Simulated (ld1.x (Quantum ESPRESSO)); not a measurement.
**Transferability test, TM potential for cadmium (Cd)**

```json
{
 "Element": "cadmium",
 "Generator": "ld1.x (Quantum ESPRESSO) 7.5",
 "Type": "norm-conserving Troullier–Martins (Kleinman–Bylander form)",
 "Functional": "PBE",
 "Relativity": "fully relativistic",
 "Frozen core": "[Kr]",
 "Valence charge": "12",
 "Reference configuration": "4d10 5s1.75 5p0 (charge +0.25)",
 "Partial waves": "5s (bound): rc 2.00 bohr; 4d (bound): rc 1.05 bohr; 5p (bound, empty): rc 2.15 bohr",
 "Local potential": "the p channel",
 "Core correction": "a·sin(br)/r model core inside 0.55 bohr"
}
```

Open shells are filled in proportion to 2j + 1 (rel_dist='average').

Energies are relative to the spin-unpolarised reference configuration 4d10 5s1.75 5p0; without spin polarisation the order of configurations can differ from experiment. Not all tests gave a result: 1 of 7 tests not solved or not reliable. The p channel is local and has no spin–orbit splitting in the pseudo-atom.

```tsv
valence configuration	charge	ΔE all-electron (eV)	error AE − PS (meV)
4d10 5s2 5p0	0	-1.632	-0.5
4d10 5s1 5p0	+1	7.641	-6.5
4d10 5s0 5p0	+2	24.768	-37
4d10 5s1.5 5p0	+0.5	2.079	-0.6
4d8 5s0 5p0	+4	116.832	-1339
4d9 5s2 5p1	0	11.005	-330
```

Levels in the configuration 4d10 5s2 5p0:

```
   level  all-electron (eV)  pseudo (eV)
4d j=3/2            -12.152      -12.149
4d j=5/2            -11.456      -11.455
5s j=1/2             -5.659       -5.655
```

Note: ghost state, extra bound levels that the all-electron valence spectrum of the same l lacks: s at -39.8 eV. A true bound ghost makes a file unfit for plane-wave use.

The calculation behind this took 1.4 s of wall time on one thread (processor not recorded).
